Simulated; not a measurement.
Reactions of `C[N]([GeH3])[SiH2]F`.

Calculated with an electronic-structure code (gas phase, PBE0-D4/def2-TZVP geometries, no zero-point term in ΔE). CCSD(T)/CBS adds triple-zeta CCSD(T) − MP2 to the extrapolated MP2 energy (def2 sets, frozen cores). This one scheme is used for every species. Elements past krypton have def2 core potentials. For Ge, I outer-core shells are correlated without core-valence functions, which leaves a few kJ/mol of doubt a bond. Scalar relativity is left out up to krypton. Each species was taken in one conformer, which may not be the lowest.

Problem. Order these by ΔE at CCSD(T)/CBS, lowest first. (Best estimate.)
A. `C[N]([GeH3])[SiH2]F` + `BO[SiH2]B` → `B[SiH2]O[SiH2]F` + `B[N](C)[GeH3]`
B. `C[N]([GeH3])[SiH2]F` + `[AlH2][SH]` → `F[SiH2][S][AlH2]` + `C[NH][GeH3]`
C. `C[N]([GeH3])[SiH2]F` + `CF` → `F[CH2][GeH3]` + `CN[SiH2]F`
D. `C[N]([GeH3])[SiH2]F` + `CN(C)[SiH3]` → `C[N](C)[GeH3]` + `CN([SiH3])[SiH2]F`
E. `C[N]([GeH3])[SiH2]F` + `C#C[SiH2]F` → `F[SiH2]C#[C][GeH3]` + `CN[SiH2]F`
F. `C[N]([GeH3])[SiH2]F` + `C[SiH](O)I` → `O[SiH](I)[SiH2]F` + `C[N](C)[GeH3]`
G. `C[N]([GeH3])[SiH2]F` + `F[SiH2]S[SiH3]` → `[SiH3][S][GeH3]` + `CN([SiH2]F)[SiH2]F`

Solution. A (-64.5 kJ/mol), G (-44.6 kJ/mol), E (-9.3 kJ/mol), D (+2.2 kJ/mol), B (+13.9 kJ/mol), C (+40.2 kJ/mol), F (+177.8 kJ/mol).

Largest T1 diagnostic: 0.013, for `BO[SiH2]B`.

Wall times of runs on species here: PBE0-D4/def2-TZVP vibrational analysis (15 runs), 7.5 s to 9 min each. They ran on 2 to 4 threads of various AMD EPYC, Arm Neoverse and Intel Xeon processors (where recorded), plus one NVIDIA H100 GPU for 2 of the runs. Some shared hosts and GPUs; development build.
